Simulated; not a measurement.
A set of 12 reactions (group exchange), with CCSD(T)/CBS values in kJ/mol:

| reaction | ΔE |
| --- | --- |
| `C[CH2][MgH]` + `C1[SiH2][Se]1` → `C[SiH]1C[Se]1` + `[CH3][MgH]` | -75.0 |
| `[CH3][Zn][O]C=N` + `C[CH2][GeH3]` → `[CH3][Zn][CH2][CH2][GeH3]` + `N=CO` | 77.7 |
| `CC[SiH2]S` + `CC` → `CCC[SiH2]S` + CH₄ | -11.9 |
| `BO[SiH](O)F` + `C[SiH2]Cl` → `BC[SiH2]Cl` + `O[SiH](O)F` | 114.5 |
| `Cl[SiH2]C1BN1` + `OCO` → `OC[SiH2]Cl` + `OC1BN1` | 34.5 |
| `C[Se][AlH2]` + `[F][GeH3]` → `C[Se][GeH2][F]` + `[AlH3]` | 60.9 |
| `[SiH3][SeH]` + `FC1C=N1` → `FC1([SeH])C=N1` + SiH₄ | 111.0 |
| `C=CCOC=O` + SiH₄ → `O=COC[SiH3]` + `C=C` | -4.1 |
| `C[SiH](C)[AlH2]` + `CCNC` → `CC[NH][AlH2]` + `C[SiH](C)C` | -181.0 |
| `Cl[Si](Cl)(Cl)[SeH]` + `[SiH3][SeH]` → `[SeH][SiH2][SeH]` + `Cl[SiH](Cl)Cl` | -8.8 |
| `[SiH3]C1C[AsH]1` + `FC1COC1` → `FC1([SiH3])COC1` + `C1C[AsH]1` | 28.3 |
| `CC(O)(F)CF` + `[CH3][Al]([OH])[F]` → `[OH][Al]([F])[CH2]CF` + `CC(O)F` | 22.9 |

Gas-phase electronic energies from the program, PBE0-D4/def2-TZVP geometries. CCSD(T)/CBS adds triple-zeta CCSD(T) − MP2 to the extrapolated MP2 energy (def2 sets, frozen cores). This one scheme is used for every species. Functionals use def2-TZVPP. B3LYP here is the variant with VWN-RPA as its local correlation; programs differ in this. For As, Ge, Mg, Se outer-core shells are correlated without core-valence functions, which leaves a few kJ/mol of doubt a bond. Scalar relativity is left out up to krypton. Each species was taken in one conformer, which may not be the lowest.

Give the mean, mean absolute and largest difference (level minus CCSD(T)/CBS, kJ/mol) for: r2SCAN-D4, PBE0-D4, B3LYP-D4, ωB97X-V, PBE, r2SCAN, B3LYP, HF/def2-TZVPP, SCS-MP2/def2-TZVPP, CCSD/def2-TZVPP, HF/def2-QZVPP, MP2/def2-QZVPP, HF/CBS(def2), MP2/CBS(def2). (Best estimate.)

The calculation gave: 
```json
{"level": "r2SCAN-D4", "mean": "-0.9", "mean absolute": "1.6", "largest": "-4.5"}
{"level": "PBE0-D4", "mean": "0.0", "mean absolute": "3.3", "largest": "15.6"}
{"level": "B3LYP-D4", "mean": "-0.8", "mean absolute": "3.0", "largest": "-6.4"}
{"level": "ωB97X-V", "mean": "0.0", "mean absolute": "2.4", "largest": "6.7"}
{"level": "PBE", "mean": "-0.7", "mean absolute": "5.2", "largest": "19.3"}
{"level": "r2SCAN", "mean": "-0.6", "mean absolute": "1.8", "largest": "-3.9"}
{"level": "B3LYP", "mean": "0.6", "mean absolute": "4.1", "largest": "6.8"}
{"level": "HF/def2-TZVPP", "mean": "6.2", "mean absolute": "8.1", "largest": "24.6"}
{"level": "SCS-MP2/def2-TZVPP", "mean": "0.4", "mean absolute": "3.0", "largest": "-6.5"}
{"level": "CCSD/def2-TZVPP", "mean": "1.0", "mean absolute": "1.8", "largest": "3.2"}
{"level": "HF/def2-QZVPP", "mean": "6.5", "mean absolute": "8.5", "largest": "27.8"}
{"level": "MP2/def2-QZVPP", "mean": "-1.1", "mean absolute": "2.7", "largest": "-12.2"}
{"level": "HF/CBS(def2)", "mean": "6.5", "mean absolute": "8.6", "largest": "28.3"}
{"level": "MP2/CBS(def2)", "mean": "-1.3", "mean absolute": "2.9", "largest": "-12.7"}
```

The largest T1 diagnostic in the set is 0.016, for `[CH3][Zn][O]C=N` (customary mark 0.02).

CCSD(T)/CBS is a level of theory with its own doubt, and the functionals carry their triple-zeta basis error, so these figures describe this set and don't rank the functionals.

Wall-clock times of runs on species here (4 to 15 atoms): PBE0-D4/def2-TZVPP single point (46 runs), 0.25 to 10 s each on 2 to 4 threads, plus one NVIDIA H100 GPU for 3 of the runs; r2SCAN-D4/def2-TZVPP single point (46 runs), 0.6 to 15 s each on 2 to 4 threads, plus one NVIDIA H100 GPU for 3 of the runs; wB97X-V/def2-TZVPP single point (46 runs), 0.75 to 18 s each on 2 to 4 threads, plus one NVIDIA H100 GPU for 3 of the runs; PBE0-D4/def2-TZVP relaxation (46 runs), 0.85 to 66 s each on 2 to 4 threads, plus one NVIDIA H100 GPU for 3 of the runs; MP2/def2-QZVPP single point (31 runs), 4.8 to 53 s each on 2 to 4 threads, plus one NVIDIA H100 GPU for 2 of the runs; PBE0-D4/def2-TZVP vibrational analysis (38 runs), 1.7 s to 6.2 min each on 2 to 4 threads, plus one NVIDIA H100 GPU for one of the runs. They ran on various AMD EPYC, Arm Neoverse and Intel Xeon processors (where recorded). Some hosts and some GPUs were shared, and the program was a development build.
